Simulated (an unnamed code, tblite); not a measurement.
Cost and result up the ladder for Ti(C5H4Me)Br3 (C₆H₇Br₃Ti) (17 atoms). Charge 0, multiplicity 1. Geometry: r2SCAN-D4/def2-SVP.

```xyz
17

Ti   -0.581    0.502   -1.255
C     0.045   -0.266    0.886
C    -0.965   -0.342    1.984
C     0.359   -1.295   -0.051
C     1.343   -0.807   -0.946
C     1.662    0.525   -0.561
C     0.871    0.853    0.568
H    -1.364    0.653    2.226
H    -0.504   -0.753    2.899
H    -1.805   -0.996    1.707
H    -0.118   -2.274   -0.096
H     1.750   -1.338   -1.807
H     2.354    1.191   -1.078
H     0.855    1.813    1.081
Br   -1.604    2.526   -0.532
Br   -2.433   -0.965   -1.554
Br    0.137    0.972   -3.469
```

The unnamed code on 2 threads of AMD EPYC 7R13 on a shared host and a share (18 GiB) of an NVIDIA H100 80GB HBM3; xTB runs through tblite. Times are rough, summed over both states, and most runs start from the orbitals of an earlier one. PBE-QIDH/def2-TZVP serves as the yardstick here, not as an exact answer. The other state is a doublet.

The xTB rows come from tblite. Correlated methods freeze 38 core orbitals; core or outer-core shells of Ti, Br are correlated, in sets that lack core-valence functions. Single mean-field runs in def2-TZVP are fitted with def2-universal-jkfit.

Run but left out: PBE-D4/def2-TZVP (charge +1 doublet: an occupied level 0.09 eV above an empty one).

Correlated methods converge slowly with the basis.

Raw xTB energies of ions are shifted by several eV.

```tsv
level	functions	wall time	vertical IE (eV)	difference from PBE-QIDH/def2-TZVP (eV)	remarks
GFN2-xTB	67	–	13.43	4.12	–
GFN1-xTB	74	–	13.73	4.42	–
PBE0-D4/def2-TZVP	417	21 s	9.00	-0.32	–
PBE-QIDH/def2-TZVP (with forces)	417	25 s	9.32	0.00	test for broken spin undecided (singlet)
```
